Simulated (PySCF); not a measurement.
# Ra(OH)2(NH3): from a saddle point downhill

PySCF 2.14.0, RKS PBE, Ra CRENBL with ECP78, O def2-SVP, H def2-SVP, N def2-SVP; non-relativistic Hamiltonian with scalar-relativistic core potentials where named; density fitting; no spin-orbit coupling. Relaxed within the symmetry of its start, the geometry (Cs) is

```xyz
9

Ra    0.0537    0.0930   -0.2391
O     1.9818   -0.4351    1.0592
H     2.5786   -0.4101    1.8243
O    -1.3677    1.4987    1.0592
H    -1.6445    2.0280    1.8243
N    -1.3176   -2.2822    0.9206
H    -1.1714   -2.0290    1.9102
H    -2.3361   -2.4027    0.8261
H    -0.9127   -3.2245    0.8261
```

and its lowest harmonic modes are -167, 67, 96, 116, 196, 302 cm⁻¹ (negative: unstable; uncertain by 10 to 30 cm⁻¹). It was moved along the lowest mode and relaxed again.

Task: Where does it end, and how much lower?

Result: In C1, 0.001 eV lower, after 9 steps:
```xyz
9

Ra    0.0779    0.0767   -0.2538
O     1.9885   -0.4389    1.0765
H     2.5690   -0.4047    1.8539
O    -1.3505    1.4710    1.0451
H    -1.6190    1.9970    1.8154
N    -1.2662   -2.3083    0.9127
H    -0.9919   -2.1059    1.8866
H    -2.2951   -2.3535    0.9305
H    -0.9457   -3.2723    0.7438
```

Task: How do the contacts change?

Result: 
```tsv
contact	saddle (Å)	end (Å)
Ra1–O2 (OH)	2.384	2.385
Ra1–O4 (OH)	2.384	2.382
Ra1–N6 (NH3)	2.978	2.976
```


Task: Is the end a minimum?

Result: Yes, as far as the noise of the softest modes lets one tell (those above −25 cm⁻¹ count as noise); lowest modes 19, 68, 81, 97, 196, 294 cm⁻¹.

State: singlet.

Cost: 4 timed runs behind this (inputs of 9 atoms) took 36 s to 3.2 min of wall time each, on 2 threads of Arm Neoverse V1. The hosts were shared, so the times are rough.
